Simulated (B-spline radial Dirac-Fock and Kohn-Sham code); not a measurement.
## Two-hole binding energies of Bk⁷⁺

System: berkelium as Bk⁷⁺, [Rn] 5f4.

The computed values come from an atomic code on a B-spline grid: ΔSCF Dirac-Fock with Breit, self-energy and vacuum polarisation, finite nucleus, configuration average. U is the two-hole binding energy less the two single-hole energies, the effective repulsion of the holes after relaxation. Each two-hole energy is an average over J within one jj subconfiguration.

```
          holes  E(a) (eV)  E(b) (eV)  E(ab) (eV)  U (eV)
   1s⁻¹ 2p3/2⁻¹   131666.4    19553.8    151706.8   486.6
   1s⁻¹ 3p1/2⁻¹   131666.4     6268.6    138154.1   219.0
   2s⁻¹ 2p1/2⁻¹    25385.7    24489.3     50225.4   350.5
        2p3/2⁻²    19553.8    19553.8     39447.4   339.8
   2s⁻¹ 3p1/2⁻¹    25385.7     6268.6     31815.1   160.8
2p1/2⁻¹ 3d3/2⁻¹    24489.3     4476.1     29120.9   155.6
        3d5/2⁻²     4250.5     4250.5      8613.9   112.9
        4d3/2⁻²     1079.5     1079.5      2205.5    46.5
        4d5/2⁻²     1022.8     1022.8      2091.2    45.5
        4f5/2⁻²      632.5      632.5      1312.8    47.9
4f5/2⁻¹ 4f7/2⁻¹      632.5      617.6      1298.9    48.8
        5p1/2⁻²      444.8      444.8           ?       ?
        5p3/2⁻²      365.8      365.8       757.4    25.9
        5d5/2⁻²      235.2      235.2       494.3    23.9
```

Problem. Give the missing two-hole energy and U.

Solution. E(ab) = 919.1 eV and U = 29.6 eV.

Run: 54 s of CPU time on 1 thread of Neoverse-V2 (shared host), peak memory 0.62 GiB.
